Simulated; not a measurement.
Numerical settings for the plutonium ion Pu3+, [Rn] 5f5. Method: Dirac Kohn-Sham, PBE, spin-unpolarised, spherical densities, point nucleus; open shells fill j = l - 1/2 first; computed with a radial shooting solver on a logarithmic mesh with Libxc functionals. The defaults (mesh step 0.008 in ln r, mesh end at 40 bohr or more with all orbitals vanishing there, Anderson mixing 0.5 over 9 steps, residual threshold near 1e-9 with the energy settled to 1e-9 hartree or 1e-11 of itself, here a cap of 84 iterations) give E = -29690.684 hartree and 5f5/2 at -28.455 eV in 15 iterations. Run on one thread of a shared host, so times are rough (Intel(R) Xeon(R) 6975P-C): 0.17 s of CPU time, 0.17 s wall, 15 iterations on 2546 mesh points. Changes against that run (0 stands for a change within the tolerance of the run):

mesh step in ln r 0.003: iterations 15; converged yes; E (mhartree) 0; e(5f5/2) (meV) 0; CPU (s) 0.42
mesh step in ln r 0.08: iterations 2; converged no; E (mhartree) diverged; CPU (s) 0.05
mesh step in ln r 0.12: iterations 4; converged no; E (mhartree) diverged; CPU (s) 0.01
residual threshold 0.001: iterations 9; converged yes; E (mhartree) +0.00158; e(5f5/2) (meV) -21.4; CPU (s) 0.12
residual threshold 0.01: iterations 9; converged yes; E (mhartree) +0.00158; e(5f5/2) (meV) -21.4; CPU (s) 0.12
mixing 0.01: iterations 25; converged yes; E (mhartree) 0; e(5f5/2) (meV) 0; CPU (s) 0.25
linear mixing, mixing 1: iterations 84; converged no; E (mhartree) +1.67e+05; e(5f5/2) (meV) +2.06e+04; CPU (s) 2.1
linear mixing, mixing 0.2: iterations 84; converged no; E (mhartree) 0; e(5f5/2) (meV) 0; CPU (s) 0.61
mixing history 20: iterations 21; converged yes; E (mhartree) 0; e(5f5/2) (meV) 0; CPU (s) 0.2
iteration cap 3: iterations 3; converged no; E (mhartree) +152; e(5f5/2) (meV) +1.47e+03; CPU (s) 0.05

No run marked as converged misses the energy by more than 1 mhartree. A mesh that ends early acts as a hard wall.
